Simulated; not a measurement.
Reactions of Cl3H3SiSn, SMILES `[SiH3][Sn]([Cl])([Cl])[Cl]`.

Isolated molecules relaxed with PBE0-D4/def2-TZVP; ΔE leaves out vibrations. CCSD(T)/CBS adds triple-zeta CCSD(T) − MP2 to the extrapolated MP2 energy (def2 sets, frozen cores). This one scheme is used for every species. DFT in def2-TZVPP. Elements past krypton have def2 core potentials. For Sn outer-core shells are correlated without core-valence functions, which leaves a few kJ/mol of doubt a bond. Each species was taken in one conformer, which may not be the lowest.

```tsv
reaction	RPA@PBE/def2-TZVPP (kJ/mol)	r2SCAN-D4 (kJ/mol)	CCSD(T)/CBS(def2) (kJ/mol)
`[SiH3][Sn]([Cl])([Cl])[Cl]` + H–F → `[F][Sn]([Cl])([Cl])[Cl]` + SiH₄	-3	0	7
`[SiH3][Sn]([Cl])([Cl])[Cl]` + H–F → `[F][Sn]([SiH3])([Cl])[Cl]` + HCl	29	29	37
`[SiH3][Sn]([Cl])([Cl])[Cl]` + tert-butylamine → `CC(C)(C)[NH][Sn]([Cl])([Cl])[Cl]` + SiH₄	16	35	24
`[SiH3][Sn]([Cl])([Cl])[Cl]` + orthosilicic acid → `O[Si](O)(O)[O][Sn]([Cl])([Cl])[Cl]` + SiH₄	-6	10	3
`[SiH3][Sn]([Cl])([Cl])[Cl]` + H₂ → `[SiH3][SnH]([Cl])[Cl]` + HCl	64	79	76
`[SiH3][Sn]([Cl])([Cl])[Cl]` + CH₄ → `[CH3][Sn]([Cl])([Cl])[Cl]` + SiH₄	33	49	41
`[SiH3][Sn]([Cl])([Cl])[Cl]` + `NC=O` → `O=CN[SiH3]` + `[Cl][SnH]([Cl])[Cl]`	-14	1	-6
`[SiH3][Sn]([Cl])([Cl])[Cl]` → `[Cl][Sn][Cl]` + `[SiH3]Cl`	-14	-2	-1
```

Largest T1 diagnostic: 0.016, for `NC=O`.

Wall-clock times of runs on species here: PBE0-D4/def2-TZVP vibrational analysis (18 runs), 0.15 s to 5.1 min each. They ran on 2 to 5 threads of various AMD EPYC, Arm Neoverse and Intel Xeon processors (where recorded), plus one NVIDIA H100 GPU for one of the runs. Some shared hosts and GPUs; development build.
